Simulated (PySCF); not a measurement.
Method: TPSSh-D3(BJ)/def2-TZVP // BP86-D3(BJ)/def2-SVP (PySCF). Gas-phase values, no solvent. One relaxed conformer stands for a flexible species; it need not be the lowest. 

Reference species: [Zr(OCH3)2(H)2] (neutral, multiplicity 1).

```yaml
coordination_number: 4
HOMO–LUMO gap: 5.27 eV
```

Changed species: [Zr(H)4] (4 of 4 OCH3 replaced by H; the reference has 2 of 4 OCH3 replaced by H).

**Question.** Give the shifts of the coordination number and HOMO–LUMO gap.

**Answer.** the coordination number is nearly the same; the HOMO–LUMO gap drops by 0.22 eV, to 5.05 eV.
